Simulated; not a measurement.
Consider the redistribution: `C[Si](N)(O)Br` + `N[SiH](Cl)Cl` → `C[Si](N)(O)Cl` + `N[SiH](Cl)Br`.

Gas-phase electronic energies from the program, PBE0-D4/def2-TZVP geometries. CCSD(T)/CBS is the MP2 limit (def2-TZVPP, def2-QZVPP) plus CCSD(T) − MP2 in def2-TZVPP, frozen cores. Functionals use def2-TZVPP. B3LYP here is the variant with VWN-RPA as its local correlation; programs differ in this. For Br outer-core shells are correlated without core-valence functions, which leaves a few kJ/mol of doubt a bond. Scalar relativity is left out up to krypton. One conformer a species, not always the lowest.

Task: Is it downhill or uphill in electronic energy at CCSD(T)/CBS, and by how much? (An estimate is asked.)

Result: the program gave: Nearly level: ΔE = +1.2 kJ/mol.

Task: What do these levels give: PBE0-D4, B3LYP-D4, ωB97X-V, B2PLYP, r2SCAN, B3LYP, HF/def2-TZVPP, MP2/def2-TZVPP, CCSD/def2-TZVPP, MP2/def2-QZVPP, MP2/CBS(def2), CCSD/CBS(def2)? (Estimate.)

Result: The calculation gave: PBE0-D4 1.1, B3LYP-D4 1.1, ωB97X-V 1.4, B2PLYP 1.3, r2SCAN 1.2, B3LYP 0.9, HF/def2-TZVPP 1.2, MP2/def2-TZVPP 1.7, CCSD/def2-TZVPP 1.3, MP2/def2-QZVPP 1.5, MP2/CBS(def2) 1.5, CCSD/CBS(def2) 1.1 kJ/mol.

Largest T1 diagnostic among the species: 0.010.

Wall-clock times of runs on species here (7 to 11 atoms): PBE0-D4/def2-TZVPP single point (4 runs), 2.8 to 7 s each; PBE0-D4/def2-TZVP vibrational analysis (3 runs), 90 s to 2.9 min each. They ran on 2 to 4 threads of AMD EPYC 7R13 or Arm Neoverse V1. The hosts were shared, so the times are rough. The program was a development build.
